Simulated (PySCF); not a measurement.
## How methods differ on the ionisation energy of Ra

Ra [Rn] 7s2 (1S) → Ra+ [Rn] 7s1 (2S), as a difference of total energies. Computed with PySCF 2.14 in ANO-RCC-VTZP (9s8p5d3f2g, 97 functions), with the spin-free X2C one-electron Hamiltonian (Gaussian nucleus). Correlated levels: valence: [Rn] frozen. The calculations carry no spin-orbit coupling.

```
           method  ionisation energy (eV)
              UHF                   4.329
    MP2 (valence)                   4.736
SCS-MP2 (valence)                   4.818
   CCSD (valence)                   4.901
```

Errors of the correlated levels include the incompleteness of this basis and the frozen core.

With two correlated electrons CCSD is exact in that space.

Problem. Which method comes closest to the reference value, and which is furthest?

Solution. The reference is 5.278 eV (measured; NIST Atomic Spectra Database, ionization energies). Closest: CCSD (valence) (error -0.377 eV); furthest: UHF (error -0.949 eV).
